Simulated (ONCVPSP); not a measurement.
**PBE ONCV dataset for Ga, scalar-relativistic all-electron reference.**

| Item | Value |
| --- | --- |
| Element | Ga |
| Generator | ONCVPSP 4.0.1 |
| Type | optimised norm-conserving Vanderbilt (ONCV) |
| Functional | PBE |
| Relativity | scalar-relativistic |
| Frozen core | [Ar] 3d10 |
| Valence charge | 3 |
| Reference configuration | 4s2 4p1 |
| Partial waves | 4s: rc 1.40 bohr, ncon 3, nbas 7, qcut 4.5 1/bohr, 3 projectors, debl 1.6 Ha; 4p: rc 2.70 bohr, ncon 4, nbas 7, qcut 3.3 1/bohr, 2 projectors, debl 3.1 Ha; d scattering state at 0.08 Ha: rc 2.50 bohr, ncon 4, nbas 8, qcut 4.2 1/bohr, 2 projectors, debl 3.7 Ha |
| Local potential | polynomial inside 1.20 bohr (lpopt 5, dvloc0 0 Ha) |
| Core correction | Teter function, fcfact 5, rcfact 1.3 |

All-electron outer shells of the reference configuration (PBE, scalar-relativistic, ld1.x):

| shell | level (eV) | outermost node (bohr) | outermost maximum (bohr) |
| --- | --- | --- | --- |
| 3p | -98.86 | 0.24 | 0.56 |
| 3d | -19.15 | – | 0.53 |
| 4s | -8.95 | 0.81 | 1.90 |
| 4p | -2.58 | 0.87 | 2.53 |

Q: Estimate the cutoffs (Ha) at which the residual kinetic energy of the hardest occupied pseudo-wave falls to 1 and 0.1 mHa per electron.

A: 7.7 Ha and 67 Ha. The cutoffs count occupied waves only; projector 2 of the d channel, the hardest unoccupied one, needs 47 Ha at the loose tolerance.

Q: Does the potential have ghost states?

A: Ghosts flagged at negative energy: s at -150.9 eV; GHOST(+) flagged for p at 132.9 eV. A true bound ghost makes a file unfit for plane-wave use.

Q: Which valence shell sets the plane-wave cutoff?

A: 4s: 8 Ha for 1 mHa per electron, against 2 Ha for 4p.

Q: Tests: 4s2 4p0; 4s1 4p0; 4s2 4p0.5; 4s1 4p2. Which has the largest error in its energy relative to the reference configuration, and how large is it?

A: 4s1 4p0, with -141 meV (all-electron minus pseudo) on +26.82 eV.

Time and hardware: the ONCVPSP run behind this took 3.8 s of wall time on one thread (processor not recorded).
